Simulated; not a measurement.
Someone proposes this structure and relaxes it. Mo(O)2(OH), start shape: T-shaped.

```xyz
5

Mo    -0.3276    -0.0037    -0.5555
O      1.3093    -0.0037    -0.5555
O     -0.3276    -0.0037    -2.1926
O     -0.3276    -0.0037     1.1692
H     -0.3266     0.0149     2.1344
```
Charge 0, spin multiplicity 2.

Method: PBE0/def2-TZVP with def2 ECPs, unrestricted.

After 19 energy evaluations the energy has fallen by 64.8 kcal/mol and the intended bonds are there, in a shape that is pyramidal, angles summing to 346°. The end point (Cs): first-order saddle, 242i cm⁻¹. The lowest imaginary mode moves mainly H5. Its mirror plane bisects the O2–Mo1–O3 angle and is not the plane of the flat start, which the run left.
Pushed off the saddle, the structure relaxes by a further 0.61 kcal/mol and now the bonds are those of the previous point, in a shape that is pyramidal, angles summing to 348° (now against before: sorted bond angles differing by up to 13°; H–O–Mo–O torsions 3/137° against 67/69°). The end point (C1): minimum.

Final distances Mo1–O2 1.680 Å, Mo1–O3 1.680 Å, Mo1–O4 1.871 Å; angles at Mo1 112, 117, 120°.

At the end point <S²> = 0.76. Spin–orbit coupling is left out, which matters for heavy atoms. The multiplicity was held at 2; other spin states were not compared, and one may lie lower. Bonds are judged by distance (1.2 times the sum of covalent radii, 1.32 for bridging hydrogen, 1.5 where pieces are held stiffly; atoms across a flat four-ring of two O, N, S or halogen bridges, and doubly bridged s-block atoms, are not joined).
